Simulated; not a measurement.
The francium ion Fr3+, configuration [Xe] 4f14 5d(up 5, down 5) 6s2 6p4.

All-electron calculation, scalar-relativistic Kohn-Sham, PBE, spin-polarised, spherical densities, point nucleus; open shells are filled with parallel spins first (spin-orbit coupling, left out, can overturn this in heavy ions). Program: a radial shooting solver on a logarithmic mesh with Libxc functionals.

Energy parts (eV):
part                       energy
total                  -660053.13
kinetic                 760607.76
electron-nucleus      -1656334.07
Hartree                 247293.17
exchange-correlation    -11619.99

Orbitals (lengths in bohr, moments of r in powers of bohr; r(90%) holds 90 % of the orbital's charge):
orbital,occ.,eigenvalue (eV),<r>,<r^2>,r(90%)
1s up,1,-101448.8,0.01479,0.0003051,0.0272
1s down,1,-101448.7,0.01479,0.0003051,0.0272
2s up,1,-18581.59,0.06218,0.004594,0.0969
2s down,1,-18581.57,0.06218,0.004594,0.0969
2p up,3,-15703.70,0.05719,0.004005,0.0934
2p down,3,-15703.65,0.05719,0.004006,0.0934
3s up,1,-4604.746,0.1604,0.02945,0.235
3s down,1,-4604.710,0.1604,0.02945,0.235
3p up,3,-3794.061,0.1635,0.03102,0.245
3p down,3,-3794.019,0.1635,0.03102,0.245
3d up,5,-3031.945,0.1484,0.02575,0.230
3d down,5,-3031.906,0.1484,0.02575,0.230
4s up,1,-1135.421,0.3501,0.1382,0.501
4s down,1,-1135.360,0.3501,0.1382,0.501
4p up,3,-870.2028,0.3751,0.1597,0.542
4p down,3,-870.1380,0.3751,0.1597,0.542
4d up,5,-583.5065,0.3914,0.1764,0.580
4d down,5,-583.4341,0.3913,0.1764,0.580
4f up,7,-272.3057,0.3971,0.1863,0.622
4f down,7,-272.2265,0.3971,0.1862,0.621
5s up,1,-249.7932,0.7494,0.6279,1.06
5s down,1,-249.6223,0.7494,0.6279,1.06
5p up,3,-171.4939,0.8471,0.8061,1.21
5p down,3,-171.3265,0.8466,0.8049,1.21
5d up,5,-85.4649,1.031,1.213,1.52
5d down,5,-85.1464,1.027,1.202,1.51
6s up,1,-55.2905,1.711,3.261,2.43
6s down,1,-53.8306,1.702,3.234,2.42
6p up,3,-37.5495,2.070,4.783,2.96
6p down,1,-35.8957,2.078,4.835,2.98

The highest occupied level is 6p down at -35.896 eV. The density falls to 0.001 e/bohr^3 at r = 3.76 bohr. Summed over all electrons, <r^2> = 49.99 bohr^2, which gives a Langevin (diamagnetic) susceptibility term of -39.6 x 10^-6 cm^3/mol. Spin moment in Bohr magnetons: 2.

Run time: the run behind this took 0.29 s of wall time on one thread (processor not recorded).
